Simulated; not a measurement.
Rg I, 111 electrons, occupied as [Rn] 5f14 6d10 7s1 (a chosen configuration; the ground configuration is not known). Method: scalar-relativistic Kohn-Sham, PBEsol, spin-polarised, spherical densities, point nucleus; open shells are filled with parallel spins first (spin-orbit coupling, left out, can overturn this in heavy ions); computed with a radial shooting solver on a logarithmic mesh with Libxc functionals.

Unscreened Slater integrals over Kohn-Sham orbitals (cm^-1). They are taken over the spin-up orbitals.

\begin{tabular}{lr}
integral & value \\ \hline
F0(6d,6d) & 106960 \\
F2(6d,6d) & 55346 \\
F4(6d,6d) & 36531 \\
F0(6d,7s) & 87726 \\
G2(6d,7s) & 32216 \\
F0(6d,6p) & 126440 \\
F2(6d,6p) & 59591 \\
G1(6d,6p) & 65431 \\
G3(6d,6p) & 40999 \\
F0(6d,5f) & 136890 \\
F2(6d,5f) & 38382 \\
F4(6d,5f) & 18680 \\
G1(6d,5f) & 12677 \\
G3(6d,5f) & 11357 \\
G5(6d,5f) & 9153.4 \\
F0(7s,7s) & 77987 \\
F0(7s,6p) & 95942 \\
G1(7s,6p) & 10550 \\
F0(7s,5f) & 100310 \\
G3(7s,5f) & 3834.0 \\
F0(6p,6p) & 164570 \\
F2(6p,6p) & 90037 \\
F0(6p,5f) & 193280 \\
F2(6p,5f) & 78041 \\
G2(6p,5f) & 37640 \\
G4(6p,5f) & 30000 \\
F0(5f,5f) & 271140 \\
F2(5f,5f) & 138200 \\
F4(5f,5f) & 92172 \\
F6(5f,5f) & 68518 \\
\end{tabular}

Cost: the run behind this took 0.56 s (wall time) on one thread (processor not recorded).
